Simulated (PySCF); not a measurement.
Vertical excitations of a molecule C4H9, multiplicity 2 from TDA-PBE/def2-SVPD (PySCF), as energy in eV (oscillator strength): 4.72 (0.022), 5.26 (0.001), 5.59 (0.005), 5.63 (0.007), 5.66 (0.000), 5.72 (0.000), 5.83 (0.010), 6.55 (0.018), 6.64 (0.011), 6.74 (0.009). Geometry: B3LYP-D3(BJ)/def2-SVP. The geometry has at least one imaginary mode, so it is a saddle point at that level. The values are those of a single conformer.

Question: Which molecule gave these data?
A) [CH2]C(C)C
B) [CH2]CCC
C) C[C](C)C

Answer: A, [CH2]C(C)C
